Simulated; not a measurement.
Reactions of CH$_{7}$FSi$_{2}$ (`C[SiH2][SiH2]F`).

Computed with an electronic-structure code on PBE0-D4/def2-TZVP structures; ΔE is electronic, products minus reactants. CCSD(T)/CBS adds triple-zeta CCSD(T) − MP2 to the extrapolated MP2 energy (def2 sets, frozen cores). This one scheme is used for every species. Functionals use def2-TZVPP. B3LYP here is the variant with VWN-RPA as its local correlation; programs differ in this. For Ga outer-core shells are correlated without core-valence functions, which leaves a few kJ/mol of doubt a bond. Scalar relativity is left out up to krypton. One conformer a species, not always the lowest.

```
                                                               reaction  MP2/CBS(def2) (eV)  B3LYP-D4 (eV)  HF/CBS(def2) (eV)
    `C[SiH2][SiH2]F` + `O[SiH2]OC=S` → `O[SiH2][SiH2][SiH2]F` + `COC=S`                2.03           1.83               2.02
            `C[SiH2][SiH2]F` + `F[SiH3]` → `C[SiH2][SiH2][SiH2]F` + H–F                1.24           1.22               1.63
  `C[SiH2][SiH2]F` + `C[SiH](C)C#N` → `C[SiH](C)[SiH2]F` + `C[SiH2]C#N`                0.08           0.08               0.10
`C[SiH2][SiH2]F` + `CC([SiH3])BCl` → `C[SiH2][SiH2]Cl` + `CC([SiH3])BF`               -0.15          -0.20              -0.23
          `C[SiH2][SiH2]F` + `B[SiH2]O` → `B[SiH2]O[SiH2]F` + `C[SiH3]`               -1.56          -1.47              -1.77
                      `C[SiH2][SiH2]F` + `BO` → `BO[SiH2]C` + `F[SiH3]`               -1.11          -0.99              -1.31
          `C[SiH2][SiH2]F` + `N[SiH2]S` → `N[SiH2]S[SiH2]F` + `C[SiH3]`               -1.01          -0.86              -0.89
        `C[SiH2][SiH2]F` + `BN[SiH3]` → `BN([SiH3])[SiH2]C` + `F[SiH3]`               -0.70          -0.54              -0.67
            `C[SiH2][SiH2]F` + `CC1=CS1` → `F[SiH2][SiH3]` + `CCC1=CS1`                0.41           0.41               0.35
   `C[SiH2][SiH2]F` + `O[BH][GaH2]` → `OB[SiH2][SiH2]F` + `[CH3][GaH2]`               -0.06          -0.05               0.07
```

(1) Give the CCSD(T)/CBS values in the same order. (Estimate.)

Largest T1 diagnostic: 0.017, for `COC=S`.

Answers

(1) The program gave: 1.91, 1.19, 0.08, -0.17, -1.49, -1.02, -0.90, -0.60, 0.40, -0.06 eV.

Wall-clock times of runs on species here (2 to 15 atoms): PBE0-D4/def2-TZVPP single point (28 runs), 0.15 to 8.5 s each on 2 to 4 threads, plus one NVIDIA H100 GPU for 2 of the runs; PBE0-D4/def2-TZVP vibrational analysis (21 runs), 1.2 s to 7.8 min each on 2 to 4 threads, plus one NVIDIA H100 GPU for one of the runs. They ran on various AMD EPYC, Arm Neoverse and Intel Xeon processors (where recorded). Some hosts and some GPUs were shared, so the times are rough. The program was a development build.
